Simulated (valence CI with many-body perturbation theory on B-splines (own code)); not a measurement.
Lv CII: electric-dipole lines

Computed by valence CI with perturbative core correlation (CI+MBPT): five valence electrons over a frozen Dirac-Fock core [Ne], a basis of 9 s, 9 p, 8 d, 6 f, 3 g, 1 h functions for each j, with the one-electron correlation potential Σ1, the two-electron term Σ2, the three-electron term Σ3, Breit, model QED; selected CI, second order for the rest (own B-spline code, finite nucleus).

The last digits are not significant, and no measured levels were compared; by estimate large intervals hold to a few tenths of a per cent, small ones and those within an open d or f shell to about a per cent. Among the levels kept, up to 630 cm⁻¹ of a level comes from second order outside the variational space, and about a tenth of that is noise between levels of different J, which matters for small intervals. The start configuration was taken from a lighter ion of the sequence.

Lines 101 to 150 of 223 in falling wavelength, among levels below 5330.6 eV, chosen from the strongest by gf and those to the six lowest levels. Wavelengths and rates use the calculated energies. Electric multipoles are in the length gauge, E1 and E2 with the static RPA response of the core. Weak lines are less certain than strong ones. Lines between different terms over intervals too small for the method are left out, as are lines whose strength nearly cancels. The highest levels of a list are the least certain.

Levels are named by their leading jj configuration (3d3/2^4 stands for four electrons in 3d with j = 3/2), which in mixed levels can hold well under half, so a name can repeat and another be missing. Letters in brackets count levels of one name in rising energy.

| λ vac (Å) | Upper | Lower | A (s⁻¹) | S (a.u.) |
| --- | --- | --- | --- | --- |
| 12.97 | (3s 3p1/2^2 3p3/2 3d5/2) J=5/2 [b] | (3s^2 3p1/2 3p3/2 3d3/2) J=3/2 [b] | 6.21e+10 | 4.01e-04 |
| 12.85 | (3s 3p1/2^2 3p3/2 3d5/2) J=7/2 [b] | (3s^2 3p1/2 3p3/2 3d3/2) J=5/2 [b] | 2.21e+11 | 1.85e-03 |
| 12.83 | (3s 3p1/2^2 3p3/2 3d5/2) J=1/2 | (3s^2 3p1/2 3p3/2 3d3/2) J=1/2 [b] | 4.02e+11 | 8.38e-04 |
| 12.74 | (3s^2 3p1/2 3d3/2 3d5/2) J=5/2 [a] | (3s^2 3p1/2 3p3/2 3d3/2) J=3/2 [b] | 1.11e+11 | 6.81e-04 |
| 12.55 | (3s 3p1/2^2 3p3/2 3d5/2) J=5/2 [b] | (3s^2 3p1/2 3p3/2 3d3/2) J=5/2 [b] | 1.04e+11 | 6.12e-04 |
| 12.12 | (3s^2 3p1/2 3p3/2 3d5/2) J=3/2 [a] | (3s^2 3p1/2 3p3/2^2) J=1/2 | 1.80e+10 | 6.32e-05 |
| 12.08 | (3s 3p1/2^2 3p3/2 3d5/2) J=3/2 [a] | (3s^2 3p1/2 3p3/2 3d3/2) J=3/2 [a] | 1.45e+11 | 5.05e-04 |
| 12.07 | (3s^2 3p1/2 3p3/2 3d5/2) J=7/2 [a] | (3s^2 3p1/2 3p3/2^2) J=5/2 | 9.89e+09 | 6.86e-05 |
| 11.88 | (3s 3p1/2^2 3p3/2 3d5/2) J=3/2 [a] | (3s 3p1/2^2 3p3/2^2) J=1/2 | 2.70e+11 | 8.94e-04 |
| 11.78 | (3s^2 3p1/2 3p3/2 3d5/2) J=3/2 [a] | (3s^2 3p1/2 3p3/2^2) J=5/2 | 2.98e+11 | 9.62e-04 |
| 11.75 | (3s 3p1/2^2 3p3/2 3d5/2) J=3/2 [a] | (3s 3p1/2^2 3p3/2^2) J=3/2 | 1.40e+12 | 4.48e-03 |
| 11.71 | (3s^2 3p1/2 3p3/2 3d5/2) J=5/2 [a] | (3s^2 3p1/2 3p3/2^2) J=5/2 | 2.08e+12 | 9.89e-03 |
| 11.69 | (3s^2 3p1/2 3d3/2 3d5/2) J=7/2 [a] | (3s^2 3p1/2 3p3/2 3d3/2) J=7/2 | 9.48e+11 | 5.98e-03 |
| 11.65 | (3s^2 3p1/2 3d3/2 3d5/2) J=5/2 [b] | (3s^2 3p1/2 3p3/2 3d3/2) J=3/2 [b] | 4.04e+12 | 1.89e-02 |
| 11.61 | (3s^2 3p1/2 3p3/2 3d5/2) J=3/2 [a] | (3s^2 3p1/2 3p3/2^2) J=3/2 | 2.69e+12 | 8.31e-03 |
| 11.60 | (3s 3p1/2^2 3p3/2 3d5/2) J=3/2 [b] | (3s^2 3p1/2 3p3/2 3d3/2) J=1/2 [a] | 3.77e+11 | 1.16e-03 |
| 11.58 | (3s^2 3p1/2 3d3/2 3d5/2) J=5/2 [a] | (3s^2 3p1/2 3p3/2 3d3/2) J=7/2 | 1.28e+11 | 5.88e-04 |
| 11.57 | (3s 3p1/2^2 3p3/2 3d5/2) J=5/2 [b] | (3s^2 3p1/2 3p3/2 3d3/2) J=5/2 [a] | 5.04e+11 | 2.31e-03 |
| 11.54 | (3s^2 3p1/2 3p3/2 3d5/2) J=5/2 [a] | (3s^2 3p1/2 3p3/2^2) J=3/2 | 8.46e+11 | 3.85e-03 |
| 11.53 | (3s 3p1/2^2 3p3/2 3d5/2) J=5/2 [a] | (3s 3p1/2^2 3p3/2^2) J=5/2 | 2.94e+12 | 1.33e-02 |
| 11.50 | (3s^2 3p1/2^2 3d5/2) J=5/2 | (3s^2 3p1/2^2 3p3/2) J=3/2 | 4.29e+12 | 1.93e-02 |
| 11.50 | (3s^2 3p1/2 3p3/2 3d5/2) J=3/2 [b] | (3s^2 3p1/2 3p3/2^2) J=1/2 | 4.15e+12 | 1.25e-02 |
| 11.49 | (3s^2 3p1/2 3d3/2 3d5/2) J=5/2 [a] | (3s^2 3p1/2 3p3/2 3d3/2) J=3/2 [a] | 3.10e+12 | 1.40e-02 |
| 11.49 | (3s^2 3p1/2 3d3/2 3d5/2) J=7/2 [a] | (3s^2 3p1/2 3p3/2 3d3/2) J=5/2 [a] | 3.42e+12 | 2.05e-02 |
| 11.47 | (3s^2 3p1/2 3d3/2 3d5/2) J=3/2 [b] | (3s^2 3p1/2 3p3/2 3d3/2) J=3/2 [b] | 1.06e+12 | 3.16e-03 |
| 11.47 | (3s^2 3p1/2 3p3/2 3d5/2) J=1/2 | (3s^2 3p1/2 3p3/2^2) J=1/2 | 4.82e+12 | 7.18e-03 |
| 11.46 | (3s^2 3p1/2 3d3/2 3d5/2) J=9/2 | (3s^2 3p1/2 3p3/2 3d3/2) J=7/2 | 4.32e+12 | 3.21e-02 |
| 11.45 | (3s^2 3p1/2 3p3/2 3d5/2) J=5/2 [b] | (3s^2 3p1/2 3p3/2^2) J=5/2 | 1.24e+12 | 5.51e-03 |
| 11.45 | (3s 3p1/2^2 3p3/2 3d5/2) J=1/2 | (3s 3p1/2^2 3p3/2^2) J=1/2 | 3.91e+12 | 5.78e-03 |
| 11.42 | (3s 3p1/2^2 3p3/2 3d5/2) J=3/2 [b] | (3s 3p1/2^2 3p3/2^2) J=1/2 | 3.29e+12 | 9.68e-03 |
| 11.42 | (3s^2 3p1/2 3d3/2 3d5/2) J=3/2 [a] | (3s^2 3p1/2 3p3/2 3d3/2) J=3/2 [a] | 2.43e+12 | 7.14e-03 |
| 11.41 | (3s^2 3p1/2 3d3/2 3d5/2) J=3/2 [a] | (3s^2 3p1/2 3p3/2 3d3/2) J=1/2 [a] | 1.51e+12 | 4.44e-03 |
| 11.40 | (3s^2 3p1/2 3d3/2 3d5/2) J=3/2 [b] | (3s^2 3p1/2 3p3/2 3d3/2) J=1/2 [b] | 3.22e+12 | 9.44e-03 |
| 11.40 | (3s 3p1/2^2 3p3/2 3d5/2) J=7/2 [a] | (3s 3p1/2^2 3p3/2^2) J=5/2 | 4.79e+12 | 2.80e-02 |
| 11.38 | (3s^2 3p1/2 3d3/2 3d5/2) J=5/2 [a] | (3s^2 3p1/2 3p3/2 3d3/2) J=5/2 [a] | 1.47e+12 | 6.41e-03 |
| 11.37 | (3s 3p1/2^2 3p3/2 3d5/2) J=5/2 [b] | (3s 3p1/2^2 3p3/2^2) J=3/2 | 5.17e+12 | 2.25e-02 |
| 11.36 | (3s^2 3p1/2 3p3/2 3d5/2) J=7/2 [b] | (3s^2 3p1/2 3p3/2^2) J=5/2 | 7.12e+12 | 4.13e-02 |
| 11.34 | (3s^2 3p1/2 3d3/2 3d5/2) J=1/2 | (3s^2 3p1/2 3p3/2 3d3/2) J=3/2 [a] | 9.35e+11 | 1.35e-03 |
| 11.33 | (3s^2 3p1/2 3d3/2 3d5/2) J=1/2 | (3s^2 3p1/2 3p3/2 3d3/2) J=1/2 [a] | 3.87e+12 | 5.57e-03 |
| 11.33 | (3s 3p1/2^2 3p3/2 3d5/2) J=1/2 | (3s 3p1/2^2 3p3/2^2) J=3/2 | 3.29e+11 | 4.72e-04 |
| 11.31 | (3s^2 3p1/2 3d3/2 3d5/2) J=5/2 [b] | (3s^2 3p1/2 3p3/2 3d3/2) J=5/2 [b] | 5.31e+11 | 2.28e-03 |
| 11.31 | (3s^2 3p1/2 3d3/2 3d5/2) J=3/2 [a] | (3s^2 3p1/2 3p3/2 3d3/2) J=5/2 [a] | 5.05e+11 | 1.44e-03 |
| 11.30 | (3s 3p1/2^2 3p3/2 3d5/2) J=3/2 [b] | (3s 3p1/2^2 3p3/2^2) J=3/2 | 4.41e+11 | 1.26e-03 |
| 11.30 | (3s 3p1/2^2 3p3/2 3d5/2) J=3/2 [a] | (3s 3p1/2^2 3p3/2^2) J=5/2 | 5.81e+11 | 1.65e-03 |
| 11.29 | (3s^2 3p1/2 3p3/2 3d5/2) J=5/2 [b] | (3s^2 3p1/2 3p3/2^2) J=3/2 | 6.71e+12 | 2.86e-02 |
| 11.28 | (3s^2 3p1/2 3d3/2 3d5/2) J=7/2 [b] | (3s^2 3p1/2 3p3/2 3d3/2) J=5/2 [b] | 4.33e+12 | 2.45e-02 |
| 11.23 | (3s^2 3p1/2 3d3/2 3d5/2) J=3/2 [a] | (3s 3p1/2^2 3p3/2^2) J=1/2 | 1.15e+11 | 3.22e-04 |
| 11.19 | (3s^2 3p1/2 3d3/2 3d5/2) J=5/2 [a] | (3s 3p1/2^2 3p3/2^2) J=3/2 | 2.95e+11 | 1.23e-03 |
| 11.19 | (3s^2 3p1/2 3p3/2 3d5/2) J=3/2 [b] | (3s^2 3p1/2 3p3/2^2) J=5/2 | 5.24e+11 | 1.45e-03 |
| 11.17 | (3s 3p1/2^2 3p3/2 3d5/2) J=7/2 [b] | (3s 3p1/2^2 3p3/2^2) J=5/2 | 1.92e+12 | 1.06e-02 |

Cost: the calculation behind this took 2.7 min of wall time on one thread of Arm Neoverse V1. The host was shared with other jobs.
